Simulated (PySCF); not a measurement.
## Structure elucidation problem

Molecular formula: C₂H₁₂N₂OSi₃. Simulated spectra:

¹H NMR (400 MHz, computed): δ 8.50 (s, 1H), 5.16 (s, 2H), 4.85 (s, 6H), 2.99 (s, 3H).

¹³C{¹H} NMR (computed): δ 174.0 (CH), 28.0 (CH3).

Calculated, not measured (PySCF 2.14): σ from GIAO-PBE0/pcSseg-1, geometry from GFN2-xTB. Rapidly exchanging positions averaged, no solvent, single conformer, no relativistic terms.

References, each an isolated molecule treated in the same way: TMS for ¹H (σref 31.72) and ¹³C (σref 186.93).

Which of these isomers gave the spectra?
A. CN([SiH3])C(=O)[Si@H](N)[SiH3]
B. CN(C=O)[SiH2]N([SiH3])[SiH3]
C. CC(=O)[Si@H](N)N([SiH3])[SiH3]
D. CN[Si@H]1N[SiH2]C[SiH2]O1

Answers

B. 

1. The formula gives 1 degree of unsaturation (no ring in the answer).
2. 2 carbon signals for 2 carbons: no two carbons are equivalent.
3. Carbon types of the structure: 1 × CH, 1 × CH3, leaving 8 H on heteroatoms.
4. δC 174.0: amide carbonyl carbon; it is a carbonyl in resonance with an O or N lone pair, the region of acids, esters and amides.
5. δC 28.0: methyl carbon bonded to N; the inductive effect lowers its shielding.
6. δH 5.16: hydrogen on a silicon bonded to 2 N.
7. δH 4.85: hydrogen on a silicon bonded to N.
8. δH 2.99: hydrogen on a methyl carbon bonded to N; its carbon carries N, an electronegative neighbour.

The others: CN[Si@H]1N[SiH2]C[SiH2]O1 would give 8 signals for carbon-bound and other non-exchanging H, not 4; CN([SiH3])C(=O)[Si@H](N)[SiH3] has carbons computed at 197.1, 34.0, with a different DEPT pattern; CC(=O)[Si@H](N)N([SiH3])[SiH3] would give 3 signals for carbon-bound and other non-exchanging H, not 4.

Shifts are as computed. Against solution values, carbons near 30 ppm lie about +3 ppm off and those near 130 ppm about +5 ppm. Of 1211 compounds with measured shifts, 218 miss one by over three times the rms of a fit or turn the order of signals round; such compounds aren't used in these exercises. No couplings were computed; multiplicities are counted from neighbouring protons, with m where these are inequivalent, close in shift, in a saturated or five-membered ring or joined by F or P, and br s for small geminal =CH2 splittings.

Timing: 4 timed runs behind this (PBE0/pcSseg-1 NMR shielding; inputs of 20 atoms) needed 64 s to 2.6 min of wall time each, on one thread of various Arm Neoverse and Intel Xeon processors. The hosts were shared with other jobs.
